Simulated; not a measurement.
Species: Ca4+. Configuration: [Ne] 3s2 3p4. Method: Dirac Kohn-Sham, OLYP, spin-unpolarised, spherical densities, finite nucleus; open shells fill j = l - 1/2 first; Fermi nuclear charge, rms radius 3.4776 fm; computed with a radial shooting solver on a logarithmic mesh with Libxc functionals.

Spin-orbit splittings of the eigenvalues, e(l+1/2) - e(l-1/2), with zeta = 2 splitting/(2l+1) and mean radii in bohr:

[
 {"shell": "2p", "occ.": "6", "splitting (eV)": "3.710", "zeta (eV)": "2.473", "<r> j=l-1/2": "0.3246", "<r> j=l+1/2": "0.3271"},
 {"shell": "3p", "occ.": "4", "splitting (eV)": "0.4591", "zeta (eV)": "0.3061", "<r> j=l-1/2": "1.156", "<r> j=l+1/2": "1.162"},
 {"shell": "3d", "occ.": "0", "splitting (eV)": "0.04245", "zeta (eV)": "0.01698", "<r> j=l-1/2": "1.307", "<r> j=l+1/2": "1.308"},
 {"shell": "4p", "occ.": "0", "splitting (eV)": "0.09702", "zeta (eV)": "0.06468", "<r> j=l-1/2": "2.811", "<r> j=l+1/2": "2.818"}
]

The calculation behind this took 0.08 s of wall time on one thread (processor not recorded).
